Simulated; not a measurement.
Nb(NMe)(NMe2)3 (C₇H₂₁N₄Nb). The state is a triplet with charge 0. Geometry PBE-D4/def2-SVP, that of the neutral singlet; atoms count from 1.

```tsv
atom	x (Å)	y (Å)	z (Å)
Nb1	0.0492	0.2698	0.0136
N2	0.3650	2.0143	0.1012
C3	0.6174	3.4111	0.1711
H4	0.6610	3.8765	-0.8423
H5	-0.1761	3.9485	0.7429
H6	1.5887	3.6331	0.6739
N7	1.6270	-0.6727	0.8522
C8	2.9049	-0.1121	1.2393
C9	1.4952	-2.0697	1.2138
H10	3.0790	-0.1914	2.3416
H11	2.9596	0.9581	0.9614
H12	3.7568	-0.6388	0.7418
H13	0.4940	-2.4692	0.9383
H14	2.2544	-2.7138	0.7044
H15	1.6104	-2.2342	2.3142
N16	-0.1472	-0.2114	-1.9385
C17	-0.2694	0.6792	-3.0739
C18	-0.0810	-1.6063	-2.3251
H19	0.5866	0.5682	-3.7857
H20	-0.2997	1.7338	-2.7388
H21	-1.2009	0.4793	-3.6597
H22	0.0479	-2.2687	-1.4405
H23	-1.0066	-1.9451	-2.8537
H24	0.7813	-1.8156	-3.0063
N25	-1.6550	-0.0875	1.0377
C26	-2.3856	0.8129	1.9051
C27	-2.3257	-1.3593	0.8575
H28	-3.4124	1.0266	1.5155
H29	-1.8506	1.7770	2.0034
H30	-2.5147	0.3872	2.9312
H31	-1.7647	-2.0207	0.1604
H32	-2.4387	-1.9200	1.8186
H33	-3.3503	-1.2391	0.4251
```

In the def2 sets Nb takes a core potential; there is no spin–orbit coupling. Single mean-field runs in def2-TZVP are fitted with def2-universal-jkfit. At PBE0-D4/def2-TZVP a singlet of charge 0 lies 3.83 eV below the triplet at the same geometry.

(1) Estimate the Mulliken populations of the heavy atoms from the PBE0/def2-TZVP orbitals of the program.

(2) Where does the spin sit?

(3) And the Mayer bond orders between heavy atoms (over 0.3)?

Results:

(1) 
```
atom  charge (e)  spin (α − β)  d electrons
 Nb1        0.98          0.71         3.25
  N2       -0.65          0.03            –
  C3       -0.27         -0.01            –
  N7       -0.38          0.30            –
  C8       -0.28         -0.02            –
  C9       -0.26         -0.03            –
 N16       -0.28          0.51            –
 C17       -0.28         -0.04            –
 C18       -0.28         -0.05            –
 N25       -0.37          0.30            –
 C26       -0.29         -0.01            –
 C27       -0.24         -0.05            –
```
Mulliken values depend strongly on the basis.

(2) Summed by element: Nb 0.71, N 1.15, C -0.21, H 0.34, of 2 unpaired in all. Largest on single atoms: Nb1 0.71, N16 0.51, N25 0.30.

(3) Nb1–N2 1.94 (1.77 Å); Nb1–N7 0.78 (2.02 Å); Nb1–N16 0.60 (2.02 Å); Nb1–N25 0.81 (2.02 Å); N2–C3 1.02 (1.42 Å); N7–C8 1.00 (1.45 Å); N7–C9 0.97 (1.45 Å); N16–C17 1.00 (1.45 Å); N16–C18 0.98 (1.45 Å); N25–C26 1.00 (1.45 Å); N25–C27 0.97 (1.45 Å).
